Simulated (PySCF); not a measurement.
Bonds (- single, = double, # triple, : aromatic): C1-C2, C2=C3, C3-Si4, Si4-Si5, Si5-Si6, Si6-Si7, Si7-Si4. C1 carries H8, H9, H10; C2 carries H11; C3 carries H12; Si4 carries H13; Si5 carries H14, H15; Si6 carries H16, H17; Si7 carries H18, H19. Stereochemistry as in C/C=C\[SiH]1[SiH2][SiH2][SiH2]1. H15, H17, H18 are cis to C3 on the ring; H14, H16, H19 are trans to C3 on the ring.

- shielding tensors at PBE0/pcSseg-1 (GIAO)
- GFN2-xTB structure
- program: PySCF
- no relativistic terms, rapidly exchanging positions averaged, single conformer, no solvent

Predict the 2D correlation tables (HSQC, COSY, HMBC).

Results:



HSQC (one-bond C–H):
```tsv
δH	δC
6.94 (H11)	157.2 (C2)
5.97 (H12)	127.4 (C3)
1.99 (H8/H9/H10)	29.0 (C1)
```

COSY cross peaks (H two or three bonds apart, from the bond graph; peaks can be absent where the dihedral angle is near 90°):
```tsv
δH	δH
6.94 (H11)	5.97 (H12)
6.94 (H11)	1.99 (H8/H9/H10)
5.97 (H12)	4.97 (H13)
4.97 (H13)	4.24 (H14/H19)
4.97 (H13)	4.18 (H15/H18)
4.26 (H17)	4.24 (H14/H19)
4.26 (H17)	4.18 (H15/H18)
4.26 (H17)	4.12 (H16)
4.24 (H14/H19)	4.18 (H15/H18)
4.24 (H14/H19)	4.12 (H16)
4.18 (H15/H18)	4.12 (H16)
```

HMBC (two and three bonds, from the bond graph):
```tsv
δH	δC
6.94 (H11)	127.4 (C3), 29.0 (C1)
5.97 (H12)	157.2 (C2), 29.0 (C1)
4.97 (H13)	157.2 (C2), 127.4 (C3)
4.24 (H14/H19)	127.4 (C3)
4.18 (H15/H18)	127.4 (C3)
1.99 (H8/H9/H10)	157.2 (C2), 127.4 (C3)
```

References, each an isolated molecule treated in the same way: $^{1}$H (31.72 ppm), $^{13}$C (186.93 ppm) against TMS.

Shifts are as computed. Against solution values, carbons near 30 ppm lie about +3 ppm off and those near 130 ppm about +5 ppm. Of 1211 compounds with measured shifts, 218 miss one by over three times the rms of a fit or turn the order of signals round; such compounds aren't used in these exercises.

Time and hardware: the PBE0/pcSseg-1 NMR shielding run behind this (19 atoms in its input) needed 60 s of wall time on one thread of Arm Neoverse V1, with a peak memory of 1 GiB. The host was shared with other jobs.
